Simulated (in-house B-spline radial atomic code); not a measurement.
RPA and G0W0 for Rf3+, [Rn] 5f14 7s1, highest spin, as one setting changes: the highest l of the empty states. Start: PBE0. A dash marks a level of low quasi-particle weight. Computed with an all-electron radial atomic-structure program (B-spline basis): all electrons, scalar-relativistic (spin-free one-electron X2C), finite nucleus, each spin shell either full or empty, empty states to the listed l with an (l + 1/2)⁻⁴ tail; G0W0 by contour deformation at full frequency.

Without the two-electron picture change, the correlation of inner shells comes somewhat too large for so heavy an element.

RPA overbinds a lone outer s electron by self-correlation, and G0W0 tends to as well.

| highest l of the empty states | RPA summed (Eh) | RPA extrapolated (Eh) | G0W0 level (eV) |
| --- | --- | --- | --- |
| 5 | -8.1671 | -9.8408 | 7s up -32.35 |
| 6 | -8.7966 | -9.8776 | 7s up -32.32 |
| 7 | -9.1368 | -9.8323 | 7s up -32.33 |
| 8 | -9.3347 | -9.8043 | 7s up -32.32 |
| 9 | ? | ? | ? |
| 10 | ? | ? | ? |
| 11 | -9.572 | -9.7288 | 7s up -32.32 |

**Question.** What belongs in the row for 10?

**Answer.** RPA summed (Eh): -9.5253; RPA extrapolated (Eh): -9.7467; G0W0 level (eV): 7s up -32.32.

**Question.** What belongs in the row for 9?

**Answer.** RPA summed (Eh): -9.4523; RPA extrapolated (Eh): -9.7699; G0W0 level (eV): 7s up -32.32.

Time and hardware: 7 timed runs behind this needed 13 to 25 s of wall time each (median 19 s), on one thread (processor not recorded).
